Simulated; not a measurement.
One change: `O=C=[N][In]([N]=C=O)[N]=C=O` becomes `O=C=[N][Ga]([N]=C=O)[N]=C=O`.

PBE0-D4/def2-TZVP geometries, multiplicity 1. Each molecule was computed in one conformer, which needn't be the lowest.

Elements past krypton have def2 core potentials. Scalar relativity is left out up to krypton.

```csv
property,`O=C=[N][In]([N]=C=O)[N]=C=O`
HOMO–LUMO gap (PBE/def2-TZVPP) / eV,4.17
size of the dipole moment (B3LYP/def2-TZVPP) / D,0.01
zero-point energy (PBE0-D4/def2-TZVP) / kJ/mol,103.8
size of the dipole moment (ωB97M-V/def2-TZVPP) / D,0.01
size of the dipole moment (PBE/def2-TZVPP) / D,0.01
HOMO energy (PBE/def2-TZVPP) / eV,-7.59
```

(1) What does the change do to each property? (An estimate is asked.)

## Answers

(1) Computed: 
```csv
property,`O=C=[N][Ga]([N]=C=O)[N]=C=O`,shift
HOMO–LUMO gap (PBE/def2-TZVPP) / eV,5.14,0.97
size of the dipole moment (B3LYP/def2-TZVPP) / D,0.00,-0.01
zero-point energy (PBE0-D4/def2-TZVP) / kJ/mol,107.1,3.3
size of the dipole moment (ωB97M-V/def2-TZVPP) / D,0.00,-0.01
size of the dipole moment (PBE/def2-TZVPP) / D,0.00,-0.01
HOMO energy (PBE/def2-TZVPP) / eV,-7.75,-0.16
```

With PBE0 the HOMO falls by 0.16 eV and the LUMO rises by 0.71 eV, so the gap widens by about 0.87 eV. PBE moves the HOMO by -0.16 eV and ωB97M-V by -0.15 eV.

B3LYP here is the variant with VWN-RPA as its local correlation; programs differ in this.

Wall-clock times of runs on species here (10 atoms): PBE0-D4/def2-TZVPP single point (2 runs), 7 to 7.5 s each; B97M-V/def2-TZVPP single point (2 runs), 7.5 to 9 s each; PBE0-D4/def2-TZVP relaxation (2 runs), 49 to 58 s each; PBE0-D4/def2-TZVP vibrational analysis (2 runs), 3.4 to 3.5 min each. They ran on one NVIDIA H100 GPU, with 2 threads of AMD EPYC 7R13. The hosts and some GPUs were shared, and the program was a development build.
